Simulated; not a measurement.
All-electron atom: the francium ion Fr4+ in [Hg] 6p3. Calculated with a radial shooting solver on a logarithmic mesh with Libxc functionals: scalar-relativistic Kohn-Sham, LDA (Slater exchange, Perdew-Wang correlation), spin-polarised, spherical densities, point nucleus; open shells are filled with parallel spins first (spin-orbit coupling, left out, can overturn this in heavy ions).

Unscreened Slater integrals over Kohn-Sham orbitals (cm^-1). They are taken over the spin-up orbitals. Empty in this configuration: 6d.

| integral | value |
|---|---|
| F0(6p,6p) | 98523 |
| F2(6p,6p) | 54524 |
| F0(6p,6s) | 106240 |
| G1(6p,6s) | 67707 |
| F0(6p,5d) | 118940 |
| F2(6p,5d) | 41092 |
| G1(6p,5d) | 13802 |
| G3(6p,5d) | 12773 |
| F0(6p,5p) | 122120 |
| F2(6p,5p) | 34266 |
| G0(6p,5p) | 6103.6 |
| G2(6p,5p) | 8392.1 |
| F0(6p,6d) | 82735 |
| F2(6p,6d) | 41481 |
| G1(6p,6d) | 44857 |
| G3(6p,6d) | 28819 |
| F0(6s,6s) | 117300 |
| F0(6s,5d) | 137330 |
| G2(6s,5d) | 26276 |
| F0(6s,5p) | 142080 |
| G1(6s,5p) | 12362 |
| F0(6s,6d) | 86351 |
| G2(6s,6d) | 23201 |
| F0(5d,5d) | 191860 |
| F2(5d,5d) | 101510 |
| F4(5d,5d) | 68681 |
| F0(5d,5p) | 208950 |
| F2(5d,5p) | 108140 |
| G1(5d,5p) | 133840 |
| G3(5d,5p) | 84009 |
| F0(5d,6d) | 92761 |
| F2(5d,6d) | 23564 |
| F4(5d,6d) | 10765 |
| G0(5d,6d) | 4935.5 |
| G2(5d,6d) | 6479.2 |
| G4(5d,6d) | 5512.0 |
| F0(5p,5p) | 232790 |
| F2(5p,5p) | 125640 |
| F0(5p,6d) | 94666 |
| F2(5p,6d) | 19850 |
| G1(5p,6d) | 8511.6 |
| G3(5p,6d) | 6411.0 |
| F0(6d,6d) | 73872 |
| F2(6d,6d) | 40566 |
| F4(6d,6d) | 27802 |

Derived for the open shells (J is the average intra-shell exchange parameter used in DFT+U). 6p: J = F2/5 = 10900 cm^-1.

Cost: the run behind this took 0.28 s (wall time) on one thread (processor not recorded).
